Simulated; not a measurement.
Values are calculated unless marked as measured or tabulated.
Mg3+, configuration [He] 2s2 2p5.

Level of theory: non-relativistic Kohn-Sham, BP86, spin-polarised, spherical densities, point nucleus; open shells are filled with parallel spins first (a radial shooting solver on a logarithmic mesh with Libxc functionals).

Energy parts (Ry):
total: -392.57736
kinetic: 392.02628
electron-nucleus: -907.81266
Hartree: 153.48371
exchange-correlation: -30.27469

Orbitals (lengths in bohr, moments of r in powers of bohr):
| orbital | occ. | eigenvalue (Ry) | <r> |
|---|---|---|---|
| 1s up | 1 | -96.72978 | 0.1309 |
| 1s down | 1 | -96.63787 | 0.1308 |
| 2s up | 1 | -9.55313 | 0.6709 |
| 2s down | 1 | -9.36640 | 0.6749 |
| 2p up | 3 | -7.17292 | 0.6381 |
| 2p down | 2 | -6.97083 | 0.6448 |

The highest occupied level is 2p down at -94.843 eV. Summed over all electrons, <r^2> = 3.709 bohr^2, which gives a Langevin (diamagnetic) susceptibility term of -2.94 x 10^-6 cm^3/mol. For comparison, the ionisation energy in NIST's Atomic Spectra Database is 109.27 eV (semi-empirical). In exact Kohn-Sham theory the highest level is minus the ionisation energy, but local and semilocal functionals leave it too shallow, through self-interaction and a potential that decays too fast; potentials with the right tail come closer. The spin density at the nucleus is -0.1093 e/bohr^3 (1s -0.6487, 2s 0.5393), a Fermi contact field of -5.73 T. The density falls to 0.001 e/bohr^3 at r = 2.03 bohr. Spin moment in Bohr magnetons: 1.

Run time: the calculation behind this took 0.1 s (wall time) on one thread (processor not recorded).
